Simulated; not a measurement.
## B36 (charge -1) (charge -1, multiplicity 2)

Computed with PBE-D3(BJ)/def2-SVPD // PBE0-D3(BJ)/def2-SVP run with an electronic-structure code.

```
Item                                                  Value
-----------------------------  ----------------------------
highest occupied spin orbital                      -1.73 eV
total energy                                   -892.7031 Ha
cost                           very roughly 40 core-minutes
```

```xyz
36

B     -4.8446     0.0224     0.4538
B     -4.1807     1.4503     0.2312
B     -3.3495     2.8918     0.2313
B     -2.4463     4.1817     0.4543
B     -4.1403    -1.4059     0.3136
B     -3.3191     0.0109    -0.1507
B     -2.5252     1.4562    -0.4432
B     -1.6720     2.8672    -0.1502
B     -0.8573     4.2876     0.3144
B     -3.2941    -2.8624     0.3775
B     -2.4915    -1.4441    -0.2588
B     -1.6583     0.0041    -0.5959
B     -0.8341     1.4333    -0.5954
B      0.0018     2.8799    -0.2583
B      0.8272     4.2849     0.3788
B     -2.3969    -4.1581     0.5843
B     -1.6637    -2.8851    -0.1747
B     -0.8514    -1.4754    -0.6817
B      0.8505     1.4761    -0.6810
B      1.6636     2.8851    -0.1733
B      2.3980     4.1573     0.5859
B     -0.8268    -4.2867     0.3714
B     -0.0025    -2.8847    -0.2749
B      0.8328    -1.4323    -0.5917
B      1.6569    -0.0031    -0.5914
B      2.4954     1.4473    -0.2740
B      3.2958     2.8628     0.3730
B      0.8571    -4.2908     0.3034
B      1.6713    -2.8686    -0.1555
B      2.5207    -1.4535    -0.4295
B      3.3200    -0.0095    -0.1547
B      4.1428     1.4074     0.3048
B      2.4457    -4.1830     0.4484
B      3.3487    -2.8921     0.2295
B      4.1805    -1.4496     0.2299
B      4.8453    -0.0215     0.4495
```
Charge -1, spin multiplicity 2.
